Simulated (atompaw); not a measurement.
# Pb (Z = 82) PAW (atompaw): all-electron and pseudo phase curves

```json
{
 "Element": "Pb",
 "Generator": "atompaw 4.2.0.5",
 "Type": "PAW",
 "Functional": "PBEsol",
 "Relativity": "scalar-relativistic",
 "Frozen core": "[Xe] 4f14 5d10",
 "Valence charge": "4",
 "Reference configuration": "6s2 6p1.5 (charge +0.5)",
 "Partial waves": "6s (bound): rc 3.00 bohr; 6s channel at 0.7 Ry: rc 1.70 bohr; 6p (bound): rc 2.85 bohr; 6p channel at 1.65 Ry: rc 3.00 bohr; 6d channel at -0.15 Ry: rc 3.00 bohr; 6d channel at 1.1 Ry: rc 3.00 bohr",
 "Local potential": "troulliermartins scheme with l = 3 at -0.5 Ry, radius 2.80 bohr",
 "Core correction": "smooth core density matched at 1.85 bohr",
 "Augmentation charge": "sinc compensation charge, radius 2.25 bohr; PAW radius 3.00 bohr; waves and projectors: custom rrkj gramschmidtortho"
}
```

The phase is arctan(r·u′/u) with u = r·R(r), unwrapped; energies in Ry, scanned from -3 to 5 Ry. A pole is an energy at which the radial function vanishes at the test radius. The pseudo phase is shifted by a multiple of π to meet the all-electron one at the reference energy, and phase errors are pseudo minus all-electron; the curves can meet again beyond the range given. Levels narrower than the energy grid can be missing from the lists of poles.

```
channel  radius (bohr)  reference energy (Ry)  poles, all-electron  poles, pseudo  unbroken range about the reference energy with phases within 0.05 rad  phase error 1 Ry above the reference energy (rad)
      s           3.02                  -1.14                -0.55    -0.55, 2.08                                                              below 1.5                                             -0.001
      p           3.02                  -0.48                 0.79     0.78, 4.95                                                              below 3.1                                             -0.000
      d           3.02                  -0.15          -1.77, 2.95    -0.61, 3.13                                                            -0.6 to 4.2                                             +0.002
```

Note: ghost state, extra bound levels that the all-electron valence spectrum of the same l lacks: d at -8.7 eV. A true bound ghost makes a file unfit for plane-wave use.

Phases in the p channel:

| E (Ry) | all-electron | pseudo |
| --- | --- | --- |
| -3.00 | 1.343 | 1.343 |
| -2.52 | 1.311 | 1.311 |
| -2.04 | 1.261 | 1.261 |
| -1.56 | 1.168 | 1.168 |
| -1.08 | 0.932 | 0.932 |
| -0.60 | -0.099 | -0.099 |
| -0.12 | -1.211 | -1.212 |
| 0.36 | -1.472 | -1.472 |
| 0.84 | -1.581 | -1.581 |
| 1.32 | -1.653 | -1.653 |
| 1.80 | -1.720 | -1.720 |
| 2.28 | -1.803 | -1.804 |
| 2.76 | -1.946 | -1.954 |
| 3.24 | -2.322 | -2.406 |
| 3.72 | -3.516 | -3.840 |
| 4.20 | -4.251 | -4.423 |
| 4.68 | -4.465 | -4.620 |

Cost: the atompaw run behind this took 18 s on one thread (processor not recorded).
